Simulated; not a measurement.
Reactions of CH2ClNSn, SMILES `N#[C][SnH2][Cl]`.

Computed with an electronic-structure code on PBE0-D4/def2-TZVP structures; ΔE is electronic, products minus reactants. CCSD(T)/CBS adds triple-zeta CCSD(T) − MP2 to the extrapolated MP2 energy (def2 sets, frozen cores). This one scheme is used for every species, atoms too. No spin–orbit coupling; open shells (•) take unrestricted orbitals. Spin–orbit coupling would lower the free atoms: a little for C, Cl; strongly for Sn. def2 core potentials past Kr. For Br, Sn outer-core shells are correlated without core-valence functions, so the limit isn't a true one: a few kJ/mol of doubt a bond, and 10 to 20 or more in all where bonds break to atoms. Scalar relativity is left out up to krypton. Each species was taken in one conformer, which may not be the lowest.

```csv
reaction,CCSD(T)/CBS(def2) (kJ/mol)
`N#[C][SnH2][Cl]` → Cl• + `N#[C][SnH2]`•,?
`N#[C][SnH2][Cl]` → C• + Cl• + 2 H• + N• + Sn•,2015
`N#[C][SnH2][Cl]` + CH₄ → `[CH3][SnH2][C]#N` + HCl,95
`N#[C][SnH2][Cl]` + CH₃SH → `C[S][SnH2][Cl]` + `C#N`,-47
`N#[C][SnH2][Cl]` + `F[C](F)F`• → `N#[C][SnH][Cl]`• + trifluoromethane,?
`N#[C][SnH2][Cl]` + `FCBr` → `N#CC(F)Br` + `[Cl][SnH3]`,71
`N#[C][SnH2][Cl]` + H–F → `N#[C][SnH2][F]` + HCl,39
`N#[C][SnH2][Cl]` → H• + `N#[C][SnH][Cl]`•,336
```

(1) Fill in the missing values. (An estimate is asked.)

Largest T1 diagnostic: 0.018, for `N#[C][SnH2]`•.

Answers

(1) The calculation gave: `N#[C][SnH2][Cl]` → Cl• + `N#[C][SnH2]`•: +397.2 kJ/mol; `N#[C][SnH2][Cl]` + `F[C](F)F`• → `N#[C][SnH][Cl]`• + trifluoromethane: -142.8 kJ/mol.

Wall-clock times of runs on species here (2 to 9 atoms): PBE0-D4/def2-TZVP relaxation (16 runs), 0.65 to 72 s each; PBE0-D4/def2-TZVP vibrational analysis (16 runs), 1.2 s to 5.9 min each. They ran on 2 to 4 threads of various AMD EPYC, Arm Neoverse and Intel Xeon processors (where recorded). Some hosts were shared with other jobs. The program was a development build.
